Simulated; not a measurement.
`[SiH3]B1NC1[SeH]`, charge 0, multiplicity 1.

(1) Give a relaxed structure at PBE0-D4/def2-TZVP (the Gaussian-basis code of the program). (Estimate.)

Results:

(1) The program gave:
```xyz
11

Si    0.392    1.126   -1.581
B    -0.013    0.373    0.214
N    -0.835    0.330    1.284
C     0.222   -0.648    1.375
Se   -0.183   -2.540    1.198
H     1.731    1.774   -1.560
H     0.423    0.017   -2.573
H    -0.618    2.127   -2.015
H    -1.711    0.469    1.757
H     0.961   -0.510    2.161
H    -0.369   -2.519   -0.259
```
This is one stationary point; other conformers may exist.

Wall-clock times of runs on this molecule (11 atoms): PBE0-D4/def2-TZVP relaxation, 41 s; PBE0-D4/def2-TZVP vibrational analysis, 2.1 min. They ran on 4 threads (processor not recorded). The program was a development build.
